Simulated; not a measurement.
Values are calculated unless marked as measured or tabulated.
Ge XVIII, configuration [Ne] 3s2 3p3 (the NIST ground configuration).

Level of theory: scalar-relativistic Kohn-Sham, r2SCAN, spin-polarised, spherical densities, finite nucleus; open shells are filled with parallel spins first; meta-GGA in the generalised Kohn-Sham scheme; Fermi nuclear charge, rms radius 4.0742 fm (a radial shooting solver on a logarithmic mesh with Libxc functionals).

Energy parts (eV):
| part | energy |
|---|---|
| total | -52929.077 |
| kinetic | 53983.741 |
| electron-nucleus | -117168.933 |
| Hartree | 11889.092 |
| exchange-correlation | -1632.977 |

Orbitals (lengths in bohr, moments of r in powers of bohr):
orbital,occ.,eigenvalue (eV),<r^2>
1s up,1,-11638.70,0.002976
1s down,1,-11633.96,0.002974
2s up,1,-2014.714,0.05082
2s down,1,-2012.674,0.05066
2p up,3,-1843.374,0.04026
2p down,3,-1838.886,0.04022
3s up,1,-698.4294,0.3242
3s down,1,-681.5697,0.3288
3p up,3,-642.6120,0.3187
3p down,0,-625.9399,0.3231
3d up,0,-560.7863,0.2702
3d down,0,-546.9667,0.2699
4s up,0,-332.2173,1.235
4s down,0,-320.6267,1.199
4p up,0,-310.6611,1.284
4p down,0,-298.4214,1.239
4f up,0,-262.9956,0.9918
4f down,0,-249.6962,0.9653

The highest occupied level is 3p up at -642.61 eV. The electron density at the nucleus is 3.227e+04 e/bohr^3 (large components only).

Cost: the run behind this took 0.13 s of wall time on one thread (processor not recorded).
